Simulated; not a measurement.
## Nudged elastic band run: CH₄Cl₂Sn

The input (input.yaml):

```yaml
crystal:
  periodic: [false, false, false]
  atoms:
    - { symbol: Sn, position_ang: [0.200332, -0.053407, 0.52906] }
    - { symbol: H, position_ang: [-0.472804, -0.259397, 2.104123] }
    - { symbol: C, position_ang: [2.337327, 0.040229, 0.275996] }
    - { symbol: H, position_ang: [2.787862, -0.906635, 0.629109] }
    - { symbol: H, position_ang: [2.552021, 0.18205, -0.79956] }
    - { symbol: H, position_ang: [2.736108, 0.893803, 0.856223] }
    - { symbol: Cl, position_ang: [-0.724695, 1.945452, -0.356368] }
    - { symbol: Cl, position_ang: [-0.61135, -1.842096, -0.803882] }
basis:
  gaussian: { orbitals: def2-SVP }
hamiltonian:
  xc: pbe
neb:
  order_check: false
  images: 5
  f_tol: 0.05
  max_iterations: 60
  final_atoms:
    - { symbol: Sn, position_ang: [-1.08960903, -0.15274798, 0.30294988] }
    - { symbol: H, position_ang: [1.87695127, 0.06586425, 1.9476291] }
    - { symbol: C, position_ang: [2.25798227, 0.08497444, 0.90782368] }
    - { symbol: H, position_ang: [1.97853436, -0.84637257, 0.3777184] }
    - { symbol: H, position_ang: [1.85732446, 0.96408488, 0.36627826] }
    - { symbol: H, position_ang: [3.36245897, 0.15865393, 0.9341252] }
    - { symbol: Cl, position_ang: [-0.84940467, 1.71495193, -1.2136643] }
    - { symbol: Cl, position_ang: [-0.58943662, -1.98940989, -1.18815922] }
  initial_path:
    images:
      - { positions_ang: [[0.200332, -0.053407, 0.52906], [-0.472804, -0.259397, 2.104123], [2.337327, 0.040229, 0.275996], [2.787862, -0.906635, 0.629109], [2.552021, 0.18205, -0.79956], [2.736108, 0.893803, 0.856223], [-0.724695, 1.945452, -0.356368], [-0.61135, -1.842096, -0.803882]] }
      - { positions_ang: [[0.13250623, -0.04538953, 0.35706953], [0.03877179, -0.17712599, 1.94755109], [2.30803698, 0.03679456, 0.41079046], [2.73375065, -0.9393478, 0.59909039], [2.4583138, 0.31028616, -0.63002148], [2.78905479, 0.78293613, 1.04096114], [-0.88451516, 1.93367472, -0.49054958], [-0.77111809, -1.90182924, -0.80019053]] }
      - { positions_ang: [[0.06468046, -0.03737206, 0.18507905], [0.55034759, -0.09485499, 1.79097917], [2.27874697, 0.03336012, 0.54558491], [2.6796393, -0.9720606, 0.56907177], [2.3646066, 0.43852231, -0.46048296], [2.84200158, 0.67206926, 1.22569927], [-1.04433532, 1.92189745, -0.62473116], [-0.93088617, -1.96156248, -0.79649907]] }
      - { positions_ang: [[-0.00314531, -0.02935459, 0.01308858], [1.06192338, -0.01258398, 1.63440726], [2.24945695, 0.02992568, 0.68037937], [2.62552796, -1.00477341, 0.53905316], [2.27089939, 0.56675847, -0.29094444], [2.89494837, 0.56120239, 1.41043741], [-1.20415549, 1.91012017, -0.75891274], [-1.09065426, -2.02129572, -0.7928076]] }
      - { positions_ang: [[-0.36529988, -0.07048572, 0.10970901], [1.33359935, 0.01356543, 1.73881454], [2.25229872, 0.04827527, 0.75619414], [2.40986343, -0.95197313, 0.48527491], [2.13304108, 0.6992006, -0.07187021], [3.05078524, 0.42701957, 1.25166668], [-1.08590522, 1.84506409, -0.91049659], [-0.92358172, -2.01066711, -0.92459147]] }
      - { positions_ang: [[-0.72745446, -0.11161685, 0.20632945], [1.60527531, 0.03971484, 1.84322182], [2.25514049, 0.06662485, 0.83200891], [2.19419889, -0.89917285, 0.43149665], [1.99518277, 0.83164274, 0.14720402], [3.2066221, 0.29283675, 1.09289594], [-0.96765494, 1.78000801, -1.06208045], [-0.75650917, -2.0000385, -1.05637535]] }
      - { positions_ang: [[-1.08960903, -0.15274798, 0.30294988], [1.87695127, 0.06586425, 1.9476291], [2.25798227, 0.08497444, 0.90782368], [1.97853436, -0.84637257, 0.3777184], [1.85732446, 0.96408488, 0.36627826], [3.36245897, 0.15865393, 0.9341252], [-0.84940467, 1.71495193, -1.2136643], [-0.58943662, -1.98940989, -1.18815922]] }
```

Command:

```bash
$ dft run input.yaml --threads 2 --pin off --max-ram 3072MiB --backend cpu --events-out ev --progress --plain --runs-dir out
```

Output, in part (warnings, iteration lines, the closing report on the highest movable image, with atoms numbered from 0):

```
NEB end point (image 0): max|allowed force component| = 1.582e-2 eV/Å (the criterion of neb.relax_end_points is 1.000e-2)
NEB end point (image 6): max|allowed force component| = 1.700e-2 eV/Å (the criterion of neb.relax_end_points is 1.000e-2)
NEB iter   1: max|band force component| = 3.857e0 eV/Å  barrier→ = 3.3855 eV  barrier← = 4.2658 eV  Δτ_max = 0.2000 Å  (209 SCF iters)
NEB iter   2: max|band force component| = 1.783e0 eV/Å  barrier→ = 2.3571 eV  barrier← = 3.2375 eV  Δτ_max = 0.1968 Å  (155 SCF iters)
NEB iter   3: max|band force component| = 1.153e0 eV/Å  barrier→ = 1.7950 eV  barrier← = 2.6753 eV  Δτ_max = 0.2000 Å  (144 SCF iters)
NEB iter   4: max|band force component| = 1.203e0 eV/Å  barrier→ = 1.8685 eV  barrier← = 2.7489 eV  Δτ_max = 0.0996 Å  (148 SCF iters)
NEB iter   5: max|band force component| = 6.766e-1 eV/Å  barrier→ = 2.0071 eV  barrier← = 2.8874 eV  Δτ_max = 0.0997 Å  (139 SCF iters)
NEB iter   6: max|band force component| = 5.527e-1 eV/Å  barrier→ = 2.1660 eV  barrier← = 3.0463 eV  Δτ_max = 0.1008 Å  (137 SCF iters)
NEB iter   7: max|band force component| = 5.398e-1 eV/Å  barrier→ = 2.2165 eV  barrier← = 3.0968 eV  Δτ_max = 0.0999 Å  (139 SCF iters)
NEB iter   8: max|band force component| = 1.792e0 eV/Å  barrier→ = 2.2701 eV  barrier← = 3.1504 eV  CI = image 2  Δτ_max = 0.2000 Å  (136 SCF iters)
NEB iter   9: max|band force component| = 1.891e0 eV/Å  barrier→ = 2.2809 eV  barrier← = 3.1612 eV  CI = image 2  Δτ_max = 0.2000 Å  (138 SCF iters)
NEB iter  10: max|band force component| = 8.085e-1 eV/Å  barrier→ = 2.5723 eV  barrier← = 3.4527 eV  CI = image 2  Δτ_max = 0.2000 Å  (148 SCF iters)
NEB iter  11: max|band force component| = 4.067e-1 eV/Å  barrier→ = 2.4522 eV  barrier← = 3.3325 eV  CI = image 2  Δτ_max = 0.1984 Å  (138 SCF iters)
NEB iter  12: max|band force component| = 5.059e-1 eV/Å  barrier→ = 2.4128 eV  barrier← = 3.2931 eV  CI = image 2  Δτ_max = 0.0866 Å  (135 SCF iters)
NEB iter  13: max|band force component| = 3.023e-1 eV/Å  barrier→ = 2.3995 eV  barrier← = 3.2798 eV  CI = image 2  Δτ_max = 0.0527 Å  (139 SCF iters)
NEB iter  14: max|band force component| = 1.561e-1 eV/Å  barrier→ = 2.3937 eV  barrier← = 3.2740 eV  CI = image 2  Δτ_max = 0.0336 Å  (141 SCF iters)
NEB iter  15: max|band force component| = 6.698e-2 eV/Å  barrier→ = 2.3923 eV  barrier← = 3.2726 eV  CI = image 2  Δτ_max = 0.0190 Å  (137 SCF iters)
NEB iter  16: max|band force component| = 4.447e-2 eV/Å  barrier→ = 2.3915 eV  barrier← = 3.2719 eV  CI = image 2  Δτ_max = 0.0000 Å  (288 SCF iters)
Total energy: -31958.14898181 eV, -1174.4403130703 hartree
Atom 0 at    -0.301065    -0.037408     0.591466 Å, force     0.006481    -0.001927     0.015131 eV/Å
Atom 1 at     0.764188     0.026018     1.925268 Å, force    -0.005345     0.004574    -0.017314 eV/Å
Atom 2 at     2.117642     0.021684     0.436116 Å, force    -0.045224     0.006693    -0.011637 eV/Å
Atom 3 at     2.412426    -1.028020     0.253248 Å, force     0.017675    -0.001932     0.018301 eV/Å
Atom 4 at     2.192274     0.653114    -0.471713 Å, force     0.000596     0.015926    -0.012259 eV/Å
Atom 5 at     2.698552     0.478647     1.259987 Å, force     0.020898    -0.023711     0.009193 eV/Å
Atom 6 at    -0.611249     1.866511    -0.796662 Å, force     0.000911    -0.001942    -0.001722 eV/Å
Atom 7 at    -0.467967    -1.980547    -0.763007 Å, force     0.004008     0.002316     0.000307 eV/Å
Dipole moment:     0.202944     0.013168     0.469193 e Å
```

The forces met the threshold. Neighbouring images differ by up to 2.2 eV, so the band resolves the path poorly. A vibrational analysis at the climbing image gives one clearly imaginary mode, 1075i cm⁻¹: a first-order saddle point. The orbitals stay closed-shell, which can raise the energy where a bond breaks towards radicals; this wasn't checked here.

Final band (atoms are numbered from 1 in the order of the input):

| image | path coordinate (Å) | energy (kJ/mol) | Sn1–H2 (Å) | Sn1–C3 (Å) | H2–C3 (Å) |
| --- | --- | --- | --- | --- | --- |
| 0 | 0.00 | 0.0 | 1.73 | 2.15 | 3.37 |
| 1 | 1.10 | 17.2 | 1.71 | 2.13 | 3.00 |
| 2 | 2.21 | 230.7 | 1.71 | 2.42 | 2.01 |
| 3 | 2.88 | 29.4 | 1.97 | 2.67 | 1.33 |
| 4 | 3.56 | -80.7 | 2.56 | 3.23 | 1.12 |
| 5 | 4.23 | -84.3 | 3.02 | 3.41 | 1.11 |
| 6 | 4.91 | -84.9 | 3.40 | 3.41 | 1.11 |

Time of the run: 73 s on 2 threads of Intel(R) Xeon(R) 6975P-C (Granite Rapids), with other jobs on the host, peak memory 0.16 GiB.
